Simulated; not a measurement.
Reactions of BH$_{3}$OTe (`OB[TeH]`).

Program: an electronic-structure code. Geometries: PBE0-D4/def2-TZVP. ΔE: electronic, gas phase. CCSD(T)/CBS adds triple-zeta CCSD(T) − MP2 to the extrapolated MP2 energy (def2 sets, frozen cores). This one scheme is used for every species. def2 core potentials past Kr. For Ge, Te outer-core shells are correlated without core-valence functions, which leaves a few kJ/mol of doubt a bond. Scalar relativity is left out up to krypton. Each species was taken in one conformer, which may not be the lowest.

Order these by ΔE at CCSD(T)/CBS, lowest first. (Best estimate.)
A. `OB[TeH]` + `C=O` → `O=CB[TeH]` + H₂O
B. `OB[TeH]` + H₂ → H₂Te + `BO`
C. `OB[TeH]` + PH₃ → `P[TeH]` + `BO`
D. `OB[TeH]` + `C=C(N)S` → `C=C(N)SBO` + H₂Te
E. `OB[TeH]` + H₂O → `OBO` + H₂Te
F. `OB[TeH]` + `CCF` → `CC(F)[TeH]` + `BO`
G. `OB[TeH]` + `C=[CH][GeH3]` → `C=[C]([GeH3])[TeH]` + `BO`
H. `OB[TeH]` + CH₃NH₂ → `CNBO` + H₂Te

E (-83.4 kJ/mol), H (-71.6 kJ/mol), D (-43.1 kJ/mol), C (+19.0 kJ/mol), B (+33.3 kJ/mol), G (+72.0 kJ/mol), F (+94.2 kJ/mol), A (+112.3 kJ/mol).

Largest T1 diagnostic: 0.017, for `O=CB[TeH]`.

Wall times of runs on species here: PBE0-D4/def2-TZVP vibrational analysis (15 runs), 0.15 s to 3 min each. They ran on 2 to 4 threads of various AMD EPYC, Arm Neoverse and Intel Xeon processors (where recorded). Some shared hosts; development build.
